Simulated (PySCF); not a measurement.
C5H9NSi.
Cartesian coordinates in Å at the PBE0-D3(BJ)/def2-SVP level; atoms count from 1:
```
atom  x, y, z in Å
C1     3.1721   -0.3458    0.4421
C2     2.0238   -0.2546    0.0670
C3     0.6375   -0.1350   -0.3681
C4    -0.2696   -1.2292    0.2268
N5    -1.6302   -0.8313   -0.0705
Si6   -1.8470    0.8892   -0.1777
C7     0.0065    1.2367   -0.0366
H8     4.1924   -0.4213    0.7687
H9     0.6120   -0.2627   -1.4655
H10   -0.0612   -1.3162    1.3130
H11   -0.0227   -2.2039   -0.2269
H12   -2.3490   -1.5189    0.1101
H13   -2.4825    1.3296   -1.4607
H14   -2.6403    1.5138    0.9316
H15    0.2438    1.5143    1.0039
H16    0.3967    2.0334   -0.6857
```

Computed, not measured: PBE0-D3(BJ)/def2-SVP geometry optimisation, gas phase in PySCF 2.14.0.

Masses are those of the commonest isotopes; rigid-rotor values at the optimised geometry. The values belong to one conformer with, in the numbering `[CH:1]#[C:2][C@H:3]1[CH2:4][NH:5][SiH2:6][CH2:7]1`, C2–C3–C4–N5 169°, C3–C4–N5–Si6 -29°, C4–N5–Si6–C7 7°, N5–Si6–C7–C3 18°.

Q: What are A, B and C (cm⁻¹)?

A: Ia = 93.78, Ib = 367.30, Ic = 437.88 u·Å²; 505379 MHz·u·Å²/I gives 5389, 1376 and 1154 MHz, that is A = 0.17976, B = 0.04590, C = 0.03850 cm⁻¹.

Q: What kind of rotor is it?

A: An asymmetric top. Ray's parameter κ = (2B − A − C)/(A − C) = -0.895; −1 is the prolate and +1 the oblate limit.

Q: What does the inertial defect say?

A: Not planar: Δ = Ic − Ia − Ib = -23.19 u·Å². For a rigid frame Δ = −2 Σ m c², so Σ m c² = 11.59 u·Å² lies off the ab plane: 8.60 from hydrogen and 2.99 from heavier atoms. The atom farthest from that plane is 1.52 Å away.

Q: Give the other two planar moments, Paa and Pbb, and the rms extents of the mass along the axes.

A: Paa = Σ m a² = (Ib + Ic − Ia)/2 = 355.70 and Pbb = Σ m b² = (Ia + Ic − Ib)/2 = 82.18 u·Å². With the mass M = 111.05 u, the rms extents √(P/M) along a, b and c are 1.79, 0.86, 0.32 Å.

Q: List the rotational levels J(Ka,Kc) to J = 4 (MHz).

A: Above 0(0,0):
J = 1: 1(0,1) 2530, 1(1,1) 6543, 1(1,0) 6765
J = 2: 2(0,2) 7581, 2(1,2) 11382, 2(1,1) 12047, 2(2,1) 24087, 2(2,0) 24096
J = 3: 3(0,3) 15136, 3(1,3) 18634, 3(1,2) 19964, 3(2,2) 31677, 3(2,1) 31721, 3(3,1) 52303, 3(3,0) 52303
J = 4: 4(0,4) 25168, 4(1,4) 28293, 4(1,3) 30510, 4(2,3) 41790, 4(2,2) 41923, 4(3,2) 62440, 4(3,1) 62442, 4(4,1) 91293, 4(4,0) 91293
The levels of one J sum to (2J + 1)J(J + 1)(A + B + C)/3.

Q: Predict some low-J microwave lines.

A: The dipole components are |μa| = 0.25 D, |μb| = 0.70 D, |μc| = 0.24 D. Intensities carry the squares of the components, which stand as 0.13 : 1.00 : 0.12 (a : b : c). Some lines, for components of 0.1 D or more:

```json
{"type": "a", "branch": "Q", "J(Ka,Kc)": "4(1,3) ← 4(1,4)", "MHz": "2217", "lower level (cm⁻¹)": "0.944"}
{"type": "a", "branch": "R", "J(Ka,Kc)": "1(0,1) ← 0(0,0)", "MHz": "2530", "lower level (cm⁻¹)": "0.000"}
{"type": "c", "branch": "Q", "J(Ka,Kc)": "2(1,2) ← 2(0,2)", "MHz": "3800", "lower level (cm⁻¹)": "0.253"}
{"type": "c", "branch": "Q", "J(Ka,Kc)": "1(1,1) ← 1(0,1)", "MHz": "4013", "lower level (cm⁻¹)": "0.084"}
{"type": "a", "branch": "R", "J(Ka,Kc)": "2(0,2) ← 1(0,1)", "MHz": "5051", "lower level (cm⁻¹)": "0.084"}
{"type": "b", "branch": "R", "J(Ka,Kc)": "1(1,1) ← 0(0,0)", "MHz": "6543", "lower level (cm⁻¹)": "0.000"}
{"type": "c", "branch": "R", "J(Ka,Kc)": "1(1,0) ← 0(0,0)", "MHz": "6765", "lower level (cm⁻¹)": "0.000"}
{"type": "a", "branch": "R", "J(Ka,Kc)": "3(2,2) ← 2(2,1)", "MHz": "7590", "lower level (cm⁻¹)": "0.803"}
{"type": "a", "branch": "R", "J(Ka,Kc)": "3(2,1) ← 2(2,0)", "MHz": "7626", "lower level (cm⁻¹)": "0.804"}
{"type": "a", "branch": "R", "J(Ka,Kc)": "4(0,4) ← 3(0,3)", "MHz": "10032", "lower level (cm⁻¹)": "0.505"}
{"type": "a", "branch": "R", "J(Ka,Kc)": "4(3,1) ← 3(3,0)", "MHz": "10139", "lower level (cm⁻¹)": "1.745"}
{"type": "b", "branch": "Q", "J(Ka,Kc)": "3(2,1) ← 3(1,2)", "MHz": "11757", "lower level (cm⁻¹)": "0.666"}
{"type": "c", "branch": "R", "J(Ka,Kc)": "3(1,2) ← 2(0,2)", "MHz": "12383", "lower level (cm⁻¹)": "0.253"}
{"type": "c", "branch": "R", "J(Ka,Kc)": "4(3,1) ← 3(2,1)", "MHz": "30720", "lower level (cm⁻¹)": "1.058"}
```

Q: Estimate the classical rotational partition function at 10 K, 100 K and 500 K.

A: Point group C1, symmetry number σ = 1; q = (√π/σ)·√((kT/h)³/(ABC)), k/h = 20836.6 MHz/K: 1820 at 10 K, 57600 at 100 K, 644000 at 500 K.

Stationary, but not proved a minimum. Zero-point vibration and centrifugal distortion are left out. A rigid rotor knows nothing of inversion at nitrogen, which can split or shift real lines. Quadrupole hyperfine structure (14N) is left out.

The PBE0-D3(BJ)/def2-SVP geometry optimisation behind this (16 atoms in its input) needed 2.4 min on one thread of Arm Neoverse N1, with a peak memory of 0.59 GiB. The host was shared with other jobs, which can slow a run.
